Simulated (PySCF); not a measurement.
**Gd(Cp)3 at several levels of theory**

Computed with PySCF 2.14.0 (density fitting, no spin-orbit coupling) at the geometry relaxed with BP86:

```xyz
31
Gd(Cp)3 (singlet in the valence; each metal's 4f electrons, 7 of them, lie in its core potential, out of spins and levels)
Gd    0.0000    0.0000    0.0000
C     2.5034   -1.2238    0.0000
C     2.4710   -0.3874   -1.1532
C     2.4631    0.9756   -0.7117
C     2.4631    0.9756    0.7117
C     2.4710   -0.3874    1.1532
H     2.5415   -2.3201    0.0000
H     2.5130   -0.7268   -2.1986
H     2.4842    1.8614   -1.3607
H     2.4842    1.8614    1.3607
H     2.5130   -0.7268    2.1986
C    -0.1918    2.7799    0.0000
C    -0.9000    2.3336   -1.1532
C    -2.0765    1.6453   -0.7117
C    -2.0765    1.6453    0.7117
C    -0.9000    2.3336    1.1532
H     0.7386    3.3610    0.0000
H    -0.6271    2.5398   -2.1986
H    -2.8541    1.2207   -1.3607
H    -2.8541    1.2207    1.3607
H    -0.6271    2.5398    2.1986
C    -2.3115   -1.5561    0.0000
C    -1.5710   -1.9463   -1.1532
C    -0.3866   -2.6210   -0.7117
C    -0.3866   -2.6210    0.7117
C    -1.5710   -1.9463    1.1532
H    -3.2800   -1.0409    0.0000
H    -1.8860   -1.8129   -2.1986
H     0.3700   -3.0821   -1.3607
H     0.3700   -3.0821    1.3607
H    -1.8860   -1.8129    2.1986
```

| level | basis | state | HOMO (eV) | gap (eV) | charge on Gd1 (e) | population of f-type functions on Gd1 (polarisation alone where 4f lies in the core) | dipole about the centre of mass (D) | largest force component (eV/Å) |
| --- | --- | --- | --- | --- | --- | --- | --- | --- |
| BP86 | Gd lcecp-1-SVP with ECP53, C def2-SVP, H def2-SVP | singlet | -4.86 | 2.54 | 0.45 | 0.05 | 0.00 | 0.00 |

In the lcecp rows the 4f levels are missing from HOMO and gap, and the state counts the valence alone.

Charges are Mulliken's, which hang on the basis. The relaxation used the grid (50, 194), these runs (75, 302) or, all-electron (x2c bases, spin-free X2C Hamiltonian), (99, 590).

**Question.** Order these levels, in the first row's basis, by the HOMO–LUMO gap they give here, smallest first.
A. revPBE
B. CAM-B3LYP
C. B3LYP
D. HF

**Answer.** A (2.66 eV), C (3.79 eV), B (6.28 eV), D (8.88 eV).

**Question.** And their other results?

**Answer.** 
| level | state | HOMO (eV) | gap (eV) | charge on Gd1 (e) | population of f-type functions on Gd1 (polarisation alone where 4f lies in the core) | dipole about the centre of mass (D) | largest force component (eV/Å) |
| --- | --- | --- | --- | --- | --- | --- | --- |
| HF | singlet | -7.43 | 8.88 | 1.31 | 0.05 | 0.00 | 0.72 |
| revPBE | singlet | -4.72 | 2.66 | 0.56 | 0.05 | 0.00 | 0.13 |
| CAM-B3LYP | singlet | -6.81 | 6.28 | 0.56 | 0.05 | 0.00 | 0.46 |
| B3LYP | singlet | -5.46 | 3.79 | 0.52 | 0.05 | 0.00 | 0.31 |

In the first row's basis the gap widens with exact exchange: 2.5 to 2.7 eV for BP86, revPBE (none); 3.8 eV for B3LYP (a fixed share); 6.3 to 8.9 eV for CAM-B3LYP, Hartree–Fock (rising or full at long range).

An lcecp potential fixes the number of 4f electrons, so in runs with it no electron can move into or out of that shell.

Cost: 5 timed runs behind this (inputs of 31 atoms) took 26 to 60 s of wall time each (median 31 s), on 8 threads of Arm Neoverse V1. The hosts were shared, so the times are rough.
